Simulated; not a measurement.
Intended: C₃H₁₂AsIn, charge +1, doublet, at a GFN2-xTB geometry (such geometries of metal compounds can be far from the true shape) (a state made from the parent by changing its charge; the spin is typed, not shown lowest) (all electrons, no relativity), BLYP/STO-3G run with an electronic-structure code.

Input for the program:
Input:
```yaml
crystal:
  periodic: [false, false, false]
  atoms:
    - {symbol: In, position_ang: [-0.01769784, 0.36759363, 0.89775129]}
    - {symbol: C, position_ang: [2.18799080, 1.16977293, 0.70122461]}
    - {symbol: H, position_ang: [2.76210586, 0.42379118, 1.23999753]}
    - {symbol: H, position_ang: [2.22758861, 2.15105131, 1.16173724]}
    - {symbol: H, position_ang: [2.39608785, 1.18612194, -0.36408780]}
    - {symbol: C, position_ang: [-0.98582131, -1.25084585, 2.09430197]}
    - {symbol: H, position_ang: [-1.95685272, -1.46855813, 1.64932627]}
    - {symbol: H, position_ang: [-1.10815503, -0.91613224, 3.12349966]}
    - {symbol: H, position_ang: [-0.34276915, -2.13023535, 2.05762486]}
    - {symbol: C, position_ang: [-0.68393802, 2.39536661, -0.09689251]}
    - {symbol: H, position_ang: [-0.51177652, 3.17973777, 0.63233389]}
    - {symbol: H, position_ang: [-1.73740560, 2.22377920, -0.29208272]}
    - {symbol: H, position_ang: [-0.09121499, 2.51145826, -0.99882864]}
    - {symbol: As, position_ang: [-0.10355377, -1.05252541, -1.83875029]}
    - {symbol: H, position_ang: [0.55474527, -2.35296501, -2.13200987]}
    - {symbol: H, position_ang: [0.36386285, -0.46921095, -3.12825232]}
    - {symbol: H, position_ang: [-1.38113689, -1.50334922, -2.45211569]}
basis:
  gaussian:
    orbitals: STO-3G
hamiltonian:
  xc: blyp
total_charge: 1
magnetization: {spin_polarized: true, initial_magnetization: 3}
```

The log (banner, timings and long lists left out):

```
Functional definition: BLYP
917 factors; integrals over basis functions are off by at most 1.0e-4 eV
mean field evaluation 1: about -218055.6330 eV, gradient 5.6e1 eV
mean field evaluation 2: about -218018.2234 eV, gradient 7.4e1 eV
mean field evaluation 4: about -218086.3300 eV, gradient 2.7e1 eV
mean field evaluation 8: about -218092.1116 eV, gradient 9.9e0 eV
mean field evaluation 16: about -218093.6542 eV, gradient 4.2e-2 eV
mean field evaluation 32: about -218090.9121 eV, gradient 1.4e1 eV
mean field evaluation 64: about -218093.0995 eV, gradient 4.4e0 eV
mean field evaluation 96: about -218093.7253 eV, gradient 4.8e-6 eV
mean field evaluation 128: about -218093.3466 eV, gradient 4.6e0 eV
mean field evaluation 160: about -218093.6166 eV, gradient 3.5e-1 eV
mean field -218093.72528825 eV, -8014.7965751068 hartree, gradient 4.8e-6 eV, S^2 3.754516; 16 other end points of the search recorded, 0 dependent functions left out
reference -218093.72565748 eV, -8014.7965886758 hartree; 57, 54 occupied and 15, 18 virtual orbitals, 917 factors
Total energy: -218093.72565748 eV, -8014.7965886758 hartree
```

Question: What went wrong, and how is it mended?

Answer: 3 unpaired electrons were typed, another state of the same parity. The run ends without an error, but with the wrong result: -8014.79659 Eh against -8015.02321 Eh for the correct input (142.2 kcal/mol). Signs: <S^2> 3.75 in place of 0.75. Mend: 1.
```diff
 total_charge: 1
-magnetization: {spin_polarized: true, initial_magnetization: 3}
+magnetization: {spin_polarized: true, initial_magnetization: 1}
```
